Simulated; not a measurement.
# Nudged elastic band run: AlH₅OSSi

Input:

```yaml
crystal:
  periodic: [false, false, false]
  atoms:
    - { symbol: Al, position_ang: [-0.453179, 1.531816, -1.340361] }
    - { symbol: O, position_ang: [0.266531, 0.120222, -0.701468] }
    - { symbol: Si, position_ang: [0.571589, -1.13878, 0.316037] }
    - { symbol: S, position_ang: [-0.857239, -1.239157, 1.932813] }
    - { symbol: H, position_ang: [-0.457406, 1.691837, -2.908828] }
    - { symbol: H, position_ang: [-1.033986, 2.600761, -0.334156] }
    - { symbol: H, position_ang: [1.949597, -0.993076, 0.857581] }
    - { symbol: H, position_ang: [0.40777, -2.437643, -0.387901] }
    - { symbol: H, position_ang: [-0.393678, -0.13598, 2.566293] }
basis:
  gaussian: { orbitals: def2-SVP }
hamiltonian:
  xc: b3lyp
  dispersion: d4
neb:
  order_check: false
  images: 7
  f_tol: 0.5
  max_iterations: 60
  final_atoms:
    - { symbol: Al, position_ang: [-0.45584571, 1.77623615, -1.46058823] }
    - { symbol: O, position_ang: [0.21804472, 0.27263711, -1.0434637] }
    - { symbol: Si, position_ang: [0.74365119, -1.29197887, -0.73997801] }
    - { symbol: S, position_ang: [-0.77303076, -1.5179178, 1.69157711] }
    - { symbol: H, position_ang: [0.14007022, 2.56344578, -2.69356023] }
    - { symbol: H, position_ang: [-1.65487368, 2.31164248, -0.5770455] }
    - { symbol: H, position_ang: [1.87003476, -0.95687739, 0.27649997] }
    - { symbol: H, position_ang: [-0.03221945, -2.55040361, 2.15707246] }
    - { symbol: H, position_ang: [-0.05583229, -0.60678386, 2.38949613] }
  initial_path:
    images:
      - { positions_ang: [[-0.453179, 1.531816, -1.340361], [0.266531, 0.120222, -0.701468], [0.571589, -1.13878, 0.316037], [-0.857239, -1.239157, 1.932813], [-0.457406, 1.691837, -2.908828], [-1.033986, 2.600761, -0.334156], [1.949597, -0.993076, 0.857581], [0.40777, -2.437643, -0.387901], [-0.393678, -0.13598, 2.566293]] }
      - { positions_ang: [[-0.44471719, 1.5517266, -1.32114461], [0.25666258, 0.14303507, -0.68242258], [0.62007103, -1.14473947, 0.25880615], [-0.75207837, -1.2963483, 1.90840484], [-0.43297317, 1.73273139, -2.87494257], [-1.04407778, 2.60402255, -0.32674976], [2.00019145, -0.97417284, 0.75895227], [0.3055525, -2.46052018, -0.13210531], [-0.50863204, -0.15573482, 2.41121157]] }
      - { positions_ang: [[-0.43625538, 1.57163721, -1.30192822], [0.24679415, 0.16584814, -0.66337716], [0.66855305, -1.15069894, 0.20157529], [-0.64691773, -1.3535396, 1.88399668], [-0.40854035, 1.77362579, -2.84105714], [-1.05416956, 2.60728409, -0.31934352], [2.05078589, -0.95526968, 0.66032354], [0.20333499, -2.48339736, 0.12369038], [-0.62358608, -0.17548964, 2.25613014]] }
      - { positions_ang: [[-0.42779357, 1.59154781, -1.28271183], [0.23692573, 0.1886612, -0.64433174], [0.71703508, -1.15665841, 0.14434444], [-0.5417571, -1.4107309, 1.85958853], [-0.38410752, 1.81452018, -2.80717171], [-1.06426134, 2.61054564, -0.31193727], [2.10138034, -0.93636652, 0.5616948], [0.10111749, -2.50627453, 0.37948607], [-0.73854011, -0.19524447, 2.10104871]] }
      - { positions_ang: [[-0.41933176, 1.61145841, -1.26349545], [0.22705731, 0.21147427, -0.62528632], [0.7655171, -1.16261788, 0.08711358], [-0.43659647, -1.4679222, 1.83518037], [-0.35967469, 1.85541457, -2.77328628], [-1.07435312, 2.61380718, -0.30453103], [2.15197479, -0.91746336, 0.46306607], [-0.00110001, -2.52915171, 0.63528177], [-0.85349415, -0.21499929, 1.94596728]] }
      - { positions_ang: [[-0.42846024, 1.65265285, -1.31276864], [0.22480416, 0.22676498, -0.72983066], [0.76005062, -1.19495813, -0.11965931], [-0.52070504, -1.4804211, 1.79927955], [-0.23473846, 2.03242237, -2.75335477], [-1.21948326, 2.53826601, -0.37265965], [2.08148978, -0.92731687, 0.41642455], [-0.00887987, -2.53446468, 1.01572944], [-0.65407869, -0.31294543, 2.0568495]] }
      - { positions_ang: [[-0.43758873, 1.69384728, -1.36204184], [0.22255102, 0.24205569, -0.83437501], [0.75458414, -1.22729837, -0.32643221], [-0.60481361, -1.49292, 1.76337874], [-0.10980223, 2.20943018, -2.73342325], [-1.3646134, 2.46272483, -0.44078827], [2.01100478, -0.93717037, 0.36978302], [-0.01665973, -2.53977766, 1.39617712], [-0.45466322, -0.41089157, 2.16773171]] }
      - { positions_ang: [[-0.44671722, 1.73504171, -1.41131504], [0.22029787, 0.2573464, -0.93891935], [0.74911767, -1.25963862, -0.53320511], [-0.68892219, -1.5054189, 1.72747793], [0.015134, 2.38643798, -2.71349174], [-1.50974354, 2.38718366, -0.50891688], [1.94051977, -0.94702388, 0.3231415], [-0.02443959, -2.54509063, 1.77662479], [-0.25524776, -0.50883772, 2.27861392]] }
      - { positions_ang: [[-0.45584571, 1.77623615, -1.46058823], [0.21804472, 0.27263711, -1.0434637], [0.74365119, -1.29197887, -0.73997801], [-0.77303076, -1.5179178, 1.69157711], [0.14007022, 2.56344578, -2.69356023], [-1.65487368, 2.31164248, -0.5770455], [1.87003476, -0.95687739, 0.27649997], [-0.03221945, -2.55040361, 2.15707246], [-0.05583229, -0.60678386, 2.38949613]] }
```

Command:

```bash
$ dft run input.yaml --threads 2 --pin off --max-ram 3072MiB --backend cpu --events-out ev --progress --plain --runs-dir out
```

Output, in part (warnings, iteration lines, the closing report on the highest movable image, with atoms numbered from 0):

```
NEB end point (image 0): max|allowed force component| = 7.706e-3 eV/Å (the criterion of neb.relax_end_points is 1.000e-1)
NEB end point (image 8): max|allowed force component| = 1.730e-2 eV/Å (the criterion of neb.relax_end_points is 1.000e-1)
NEB iter   1: max|band force component| = 7.306e0 eV/Å  barrier→ = 5.4021 eV  barrier← = 3.1986 eV  Δτ_max = 0.1942 Å  (216 SCF iters)
NEB iter   2: max|band force component| = 3.815e0 eV/Å  barrier→ = 4.2621 eV  barrier← = 2.0586 eV  Δτ_max = 0.2000 Å  (194 SCF iters)
NEB iter   3: max|band force component| = 2.040e0 eV/Å  barrier→ = 3.6574 eV  barrier← = 1.4538 eV  Δτ_max = 0.1953 Å  (183 SCF iters)
NEB iter   4: max|band force component| = 1.467e0 eV/Å  barrier→ = 3.3095 eV  barrier← = 1.1059 eV  Δτ_max = 0.1992 Å  (185 SCF iters)
NEB iter   5: max|band force component| = 1.265e0 eV/Å  barrier→ = 3.1656 eV  barrier← = 0.9620 eV  Δτ_max = 0.1984 Å  (182 SCF iters)
NEB iter   6: max|band force component| = 1.039e0 eV/Å  barrier→ = 3.0583 eV  barrier← = 0.8547 eV  Δτ_max = 0.1985 Å  (181 SCF iters)
NEB iter   7: max|band force component| = 1.022e0 eV/Å  barrier→ = 2.9300 eV  barrier← = 0.7265 eV  Δτ_max = 0.1991 Å  (182 SCF iters)
NEB iter   8: max|band force component| = 1.213e0 eV/Å  barrier→ = 2.8264 eV  barrier← = 0.6228 eV  Δτ_max = 0.2000 Å  (188 SCF iters)
NEB iter   9: max|band force component| = 9.720e-1 eV/Å  barrier→ = 2.7137 eV  barrier← = 0.5101 eV  Δτ_max = 0.1992 Å  (188 SCF iters)
NEB iter  10: max|band force component| = 9.453e-1 eV/Å  barrier→ = 2.5812 eV  barrier← = 0.3776 eV  Δτ_max = 0.1015 Å  (185 SCF iters)
NEB iter  11: max|band force component| = 7.547e-1 eV/Å  barrier→ = 2.7863 eV  barrier← = 0.5828 eV  Δτ_max = 0.1000 Å  (178 SCF iters)
NEB iter  12: max|band force component| = 6.059e-1 eV/Å  barrier→ = 2.8764 eV  barrier← = 0.6728 eV  Δτ_max = 0.0997 Å  (176 SCF iters)
NEB iter  13: max|band force component| = 5.284e-1 eV/Å  barrier→ = 2.8670 eV  barrier← = 0.6635 eV  Δτ_max = 0.1013 Å  (172 SCF iters)
NEB iter  14: max|band force component| = 4.427e-1 eV/Å  barrier→ = 2.8185 eV  barrier← = 0.6149 eV  CI = image 4  Δτ_max = 0.0000 Å  (347 SCF iters)
Total energy: -27431.00054894 eV, -1008.0706767735 hartree
Atom 0 at    -0.412710     1.503308    -1.526520 Å, force     0.178713    -0.454386    -0.019557 eV/Å
Atom 1 at     0.335435    -0.055462    -1.282548 Å, force    -0.147921     0.174088     0.429044 eV/Å
Atom 2 at     0.805316    -1.162645    -0.129976 Å, force    -0.457154     0.168251    -0.330152 eV/Å
Atom 3 at    -0.970321    -0.921401     1.959741 Å, force     0.334055    -0.070897    -0.156024 eV/Å
Atom 4 at    -0.015915     2.283422    -2.846035 Å, force    -0.026230    -0.068723     0.091420 eV/Å
Atom 5 at    -1.434109     1.977134    -0.424104 Å, force     0.000580     0.059129    -0.059932 eV/Å
Atom 6 at     1.872708    -0.507642     0.670375 Å, force     0.280906     0.086631     0.203408 eV/Å
Atom 7 at    -0.243423    -2.009413     0.750888 Å, force    -0.031146     0.090267    -0.015018 eV/Å
Atom 8 at     0.063018    -1.107301     2.828190 Å, force    -0.131803     0.015639    -0.143188 eV/Å
Dipole moment:     0.264666     0.090515    -0.136586 e Å
```

The run converged. The threshold of 0.5 eV/Å is loose, so the images may lie well off the minimum-energy path. Neighbouring images differ by up to 2.0 eV, so the band resolves the path poorly. The order of the stationary point at the top wasn't checked. The orbitals stay closed-shell, which can raise the energy where a bond breaks towards radicals; this wasn't checked here.

Final band (atoms are numbered from 1 in the order of the input):

```json
{"image": "0", "path coordinate (Å)": "0.00", "energy (kJ/mol)": "0.0", "Si3–H8 (Å)": "1.49", "S4–H8 (Å)": "2.90"}
{"image": "1", "path coordinate (Å)": "0.84", "energy (kJ/mol)": "1.5", "Si3–H8 (Å)": "1.49", "S4–H8 (Å)": "2.92"}
{"image": "2", "path coordinate (Å)": "1.68", "energy (kJ/mol)": "10.3", "Si3–H8 (Å)": "1.48", "S4–H8 (Å)": "3.01"}
{"image": "3", "path coordinate (Å)": "2.53", "energy (kJ/mol)": "80.5", "Si3–H8 (Å)": "1.45", "S4–H8 (Å)": "2.50"}
{"image": "4", "path coordinate (Å)": "3.37", "energy (kJ/mol)": "271.9", "Si3–H8 (Å)": "1.61", "S4–H8 (Å)": "1.78"}
{"image": "5", "path coordinate (Å)": "4.21", "energy (kJ/mol)": "230.7", "Si3–H8 (Å)": "2.55", "S4–H8 (Å)": "1.36"}
{"image": "6", "path coordinate (Å)": "5.06", "energy (kJ/mol)": "214.3", "Si3–H8 (Å)": "3.29", "S4–H8 (Å)": "1.35"}
{"image": "7", "path coordinate (Å)": "5.92", "energy (kJ/mol)": "212.6", "Si3–H8 (Å)": "3.27", "S4–H8 (Å)": "1.35"}
{"image": "8", "path coordinate (Å)": "6.77", "energy (kJ/mol)": "212.6", "Si3–H8 (Å)": "3.25", "S4–H8 (Å)": "1.35"}
```

Run time: 3.2 min on 2 threads of Intel(R) Xeon(R) Platinum 8375C CPU @ 2.90GHz (Ice Lake), on a shared host, peak memory 0.25 GiB.
